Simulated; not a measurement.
The numbers below are computed, except where a source is named.
Initial-state core-level shifts of the einsteinium ion Es+ when its valence configuration changes from [Rn] 5f11 7s1. Level of theory: scalar-relativistic Kohn-Sham, PBEsol, spin-polarised, spherical densities, finite nucleus; open shells are filled with parallel spins first (spin-orbit coupling, left out, can overturn this in heavy ions); Fermi nuclear charge, rms radius 5.85 fm (estimated from 0.836 A^(1/3) + 0.57 fm) (a radial shooting solver on a logarithmic mesh with Libxc functionals). Shifts are changes of the shell-averaged eigenvalues in eV (positive: less bound); the change of the density at the nucleus, which sets a Mossbauer isomer shift, is in e/bohr^3, on a base of 1.254e+07.

valence	2p	3s	4f	5s	density at nucleus
5f11 6d1	+0.957	+0.937	+0.938	+0.953	-305
5f11 7p1	-1.710	-1.696	-1.700	-1.706	-311
5f10 7s2	-6.824	-7.111	-7.097	-7.008	+542
5f9 6d2 7s1	-10.910	-11.621	-11.571	-11.297	+382
5f8 6d2 7s2	-18.644	-19.776	-19.651	-19.132	+1014
5f8 6d2 7s1 7p1	-20.076	-21.214	-21.090	-20.568	+638
5f12	+5.669	+5.892	+5.904	+5.879	-414
5f10 6d1 7s1	-5.336	-5.655	-5.643	-5.541	+181
5f11 6d0.5 7s0.5	+0.495	+0.484	+0.485	+0.492	-156

Timing: 10 timed runs behind this needed 0.35 to 0.36 s of wall time each (median 0.35 s), on one thread (processor not recorded).
